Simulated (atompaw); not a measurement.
Scattering properties, PAW (atompaw) potential for Pa

atompaw 4.2.0.5 input, output lines left out:

```
Pa 91
GGA-PBE scalarrelativistic loggrid 2001 logderivrange -5 5 251
7 7 6 5 0 0
7 0 1.75
7 1 0.25
6 2 1
5 3 2
0 0 0
c
c
c
c
c
v
v
c
c
c
c
v
v
c
c
c
v
c
v
3
3.00 2.60 2.90 2.45
n
n
y
0.25
n
y
0.5
n
modrrkj vanderbiltortho sinc
4 0.5 troulliermartins
2.60
3.00
2.35
3.00
2.90
3.00
3.00
3.00
```

The phase is arctan(r·u′/u) with u = r·R(r), unwrapped; energies in Ry, scanned from -5 to 5 Ry. A pole is an energy at which the radial function vanishes at the test radius. The pseudo phase is shifted by a multiple of π to meet the all-electron one at the reference energy, and phase errors are pseudo minus all-electron; the curves can meet again beyond the range given. Levels narrower than the energy grid can be missing from the lists of poles.

```json
{"channel": "s", "radius (bohr)": "3.01", "reference energy (Ry)": "-0.32", "poles, all-electron": "-3.31, 2.62", "poles, pseudo": "-3.31, 2.47", "unbroken range about the reference energy with phases within 0.05 rad": "below 3.4", "phase error 1 Ry above the reference energy (rad)": "-0.003"}
{"channel": "p", "radius (bohr)": "3.01", "reference energy (Ry)": "-0.10", "poles, all-electron": "-1.40, 4.41", "poles, pseudo": "-1.40, 3.78", "unbroken range about the reference energy with phases within 0.05 rad": "below 1.4", "phase error 1 Ry above the reference energy (rad)": "-0.007"}
{"channel": "d", "radius (bohr)": "3.01", "reference energy (Ry)": "-0.19", "poles, all-electron": "0.91", "poles, pseudo": "0.90, 2.43", "unbroken range about the reference energy with phases within 0.05 rad": "below 1.5", "phase error 1 Ry above the reference energy (rad)": "-0.002"}
{"channel": "f", "radius (bohr)": "3.01", "reference energy (Ry)": "-0.20", "poles, all-electron": "-0.05, 4.01", "poles, pseudo": "-0.19, 4.42", "unbroken range about the reference energy with phases within 0.05 rad": "not even at the reference energy", "phase error 1 Ry above the reference energy (rad)": "-0.573"}
```

Phases in the d channel:

| E (Ry) | all-electron | pseudo |
| --- | --- | --- |
| -5.00 | 1.416 | 1.411 |
| -4.76 | 1.411 | 1.406 |
| -4.52 | 1.407 | 1.402 |
| -4.28 | 1.402 | 1.397 |
| -4.04 | 1.396 | 1.391 |
| -3.80 | 1.390 | 1.385 |
| -3.56 | 1.383 | 1.378 |
| -3.32 | 1.375 | 1.370 |
| -3.08 | 1.365 | 1.361 |
| -2.84 | 1.355 | 1.350 |
| -2.60 | 1.343 | 1.338 |
| -2.36 | 1.328 | 1.323 |
| -2.12 | 1.310 | 1.306 |
| -1.88 | 1.287 | 1.283 |
| -1.64 | 1.257 | 1.254 |
| -1.40 | 1.216 | 1.213 |
| -1.16 | 1.155 | 1.153 |
| -0.92 | 1.056 | 1.054 |
| -0.68 | 0.864 | 0.863 |
| -0.44 | 0.408 | 0.408 |
| -0.20 | -0.495 | -0.495 |
| 0.04 | -1.093 | -1.093 |
| 0.28 | -1.338 | -1.338 |
| 0.52 | -1.460 | -1.460 |
| 0.76 | -1.535 | -1.537 |
| 1.00 | -1.588 | -1.593 |
| 1.24 | -1.631 | -1.645 |
| 1.48 | -1.669 | -1.710 |
| 1.72 | -1.705 | -1.854 |
| 1.96 | -1.744 | -3.774 |
| 2.20 | -1.788 | -4.617 |
| 2.44 | -1.843 | -4.715 |
| 2.68 | -1.917 | -4.760 |
| 2.92 | -2.030 | -4.790 |
| 3.16 | -2.224 | -4.813 |
| 3.40 | -2.602 | -4.833 |
| 3.64 | -3.266 | -4.852 |
| 3.88 | -3.865 | -4.870 |
| 4.12 | -4.180 | -4.888 |
| 4.36 | -4.344 | -4.907 |
| 4.60 | -4.441 | -4.928 |
| 4.84 | -4.504 | -4.949 |

The atompaw run behind this took 14 s on one thread (processor not recorded).
